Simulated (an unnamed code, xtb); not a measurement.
Stretching the Al1–H2 bond in CH6AlN (SMILES [CH3][AlH][NH2]) (multiplicity 1 held, fragments rigid). Energies count from the point at 1.581 Å.
Geometry at that point (charge 0, multiplicity 1):
```tsv
atom	x (Å)	y (Å)	z (Å)
Al	-0.2745	-0.2812	-0.3303
H	-1.1231	-1.1223	-1.3657
C	0.1400	1.6144	-0.5556
H	0.6936	1.7892	-1.4830
H	0.7370	2.0150	0.2668
H	-0.7739	2.2122	-0.6237
N	0.3128	-1.1502	1.1003
H	0.8635	-0.7469	1.8423
H	0.1416	-2.1260	1.2883
```

```json
[
 {"level": "GFN2-xTB", "energy at R = 5.059 Å (kcal/mol)": "102.60", "cost": "-"},
 {"level": "R-HF/cc-pV(D+d)Z", "energy at R = 5.059 Å (kcal/mol)": "155.45", "cost": "-"},
 {"level": "U-HF/cc-pV(D+d)Z", "energy at R = 5.059 Å (kcal/mol)": "69.79", "cost": "-"},
 {"level": "R-MP2/cc-pV(D+d)Z", "energy at R = 5.059 Å (kcal/mol)": "119.00", "cost": "-"},
 {"level": "U-MP2/cc-pV(D+d)Z", "energy at R = 5.059 Å (kcal/mol)": "82.86", "cost": "-"},
 {"level": "R-SCS-MP2/cc-pV(D+d)Z", "energy at R = 5.059 Å (kcal/mol)": "112.94", "cost": "-"},
 {"level": "U-SCS-MP2/cc-pV(D+d)Z", "energy at R = 5.059 Å (kcal/mol)": "85.69", "cost": "-"},
 {"level": "R-CCSD/cc-pV(D+d)Z", "energy at R = 5.059 Å (kcal/mol)": "94.23", "cost": "-"},
 {"level": "U-CCSD/cc-pV(D+d)Z", "energy at R = 5.059 Å (kcal/mol)": "86.42", "cost": "-"},
 {"level": "R-CCSD(T)/cc-pV(D+d)Z", "energy at R = 5.059 Å (kcal/mol)": "75.04", "cost": "-"},
 {"level": "U-CCSD(T)/cc-pV(D+d)Z", "energy at R = 5.059 Å (kcal/mol)": "86.30", "cost": "-"},
 {"level": "CASSCF(2,2)/cc-pV(D+d)Z", "energy at R = 5.059 Å (kcal/mol)": "78.45", "cost": "-"},
 {"level": "SC-NEVPT2 on CASSCF(2,2)/cc-pV(D+d)Z", "energy at R = 5.059 Å (kcal/mol)": "82.18", "cost": "×1"},
 {"level": "FIC-NEVPT4(SD) on CASSCF(2,2)/cc-pV(D+d)Z", "energy at R = 5.059 Å (kcal/mol)": "85.91", "cost": "×1"},
 {"level": "FIC-MRCISD on CASSCF(2,2)/cc-pV(D+d)Z", "energy at R = 5.059 Å (kcal/mol)": "85.11", "cost": "-"},
 {"level": "FIC-MRCISD+Q on CASSCF(2,2)/cc-pV(D+d)Z", "energy at R = 5.059 Å (kcal/mol)": "86.45", "cost": "×1"}
]
```

The rows run from 69.79 (U-HF/cc-pV(D+d)Z) to 155.45 kcal/mol (R-HF/cc-pV(D+d)Z). In cc-pV(D+d)Z the value moves U-HF 69.79, U-MP2 82.86, U-CCSD 86.42, U-CCSD(T) 86.30, a shift of 16.51 from U-HF to U-CCSD(T). With the bond this far stretched, restricted coupled cluster fails: R-CCSD ends too high (94.23) and R-CCSD(T) falls too low (75.04), against 86.30 from U-CCSD(T) and 86.45 from FIC-MRCISD+Q, so those two values show the method breaking down on a closed-shell reference and are not the bond's true energy.

Restricted levels (R-, RO-) in cc, def2 and unpolarised 6-31G sets keep to the state of the molecule at rest. Unrestricted levels (U-) break spin symmetry where that is lower. Active spaces are followed from a long bond inwards. Curves can end on different states.

Frozen-core correlation.

Doubts at one or more of the structures used: a restricted determinant that unrestricted orbitals would lower (R-HF/cc-pV(D+d)Z, R-MP2/cc-pV(D+d)Z, R-SCS-MP2/cc-pV(D+d)Z, R-CCSD/cc-pV(D+d)Z, R-CCSD(T)/cc-pV(D+d)Z); a spin-contaminated determinant (U-HF/cc-pV(D+d)Z, U-MP2/cc-pV(D+d)Z, U-SCS-MP2/cc-pV(D+d)Z, U-CCSD/cc-pV(D+d)Z, U-CCSD(T)/cc-pV(D+d)Z); other coupled-cluster roots lie near (R-CCSD/cc-pV(D+d)Z, R-CCSD(T)/cc-pV(D+d)Z); T1 above 0.05 (R-CCSD/cc-pV(D+d)Z, R-CCSD(T)/cc-pV(D+d)Z).

Run with the unnamed code (Gaussian orbitals); xtb for the GFN methods. Each number belongs to the level named beside it. The GFN methods have no spin term and hold the electronic entropy of 300 K.

Costs are rough ratios of core time to FIC-NEVPT4(SD) on CASSCF(2,2)/cc-pV(D+d)Z (about 7 s over the structures, on one shared machine); a dash marks a level with no comparable run of its own.

The unnamed code is a quantum-chemistry and plane-wave program.
